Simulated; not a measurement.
Charge is removed step by step from the 6s down level of the mendelevium ion Md+, starting from [Xe] 4f14 5d10 5f13 6s(up 1, down 1) 6p6 7s1. Method: scalar-relativistic Kohn-Sham, PBE, spin-polarised, spherical densities, point nucleus; open shells are filled with parallel spins first (spin-orbit coupling, left out, can overturn this in heavy ions); computed with a radial shooting solver on a logarithmic mesh with Libxc functionals.

removed (e),E - E(0) (eV),eigenvalue (eV),E minus straight line (eV)
0,0.000,-68.661,0.000
0.125,8.668,-70.238,-0.714
0.25,17.535,-71.839,-1.229
0.375,26.604,-73.462,-1.543
0.5,35.877,-75.106,-1.652
0.625,45.356,-76.770,-1.555
0.75,55.045,-78.452,-1.249
0.875,64.945,-80.152,-0.731
1,75.058,-81.867,0.000

Removing the whole electron costs 75.058 eV by Delta-SCF, against 68.661 eV from minus the eigenvalue at the starting occupation. Slater's transition state (half an electron removed) gives 75.106 eV. Integrating minus the eigenvalue over the occupation (Janak's theorem) gives 75.159 eV. In this scalar-relativistic scheme the density is built from large components alone, so the theorem holds only approximately. The mean slope of the eigenvalue, de/dn, is 13.2 eV per electron.

Cost: 9 timed runs behind this needed 0.4 to 0.42 s of wall time each (median 0.41 s), on one thread of Arm Neoverse V2. The hosts were shared with other jobs, which can slow a run.
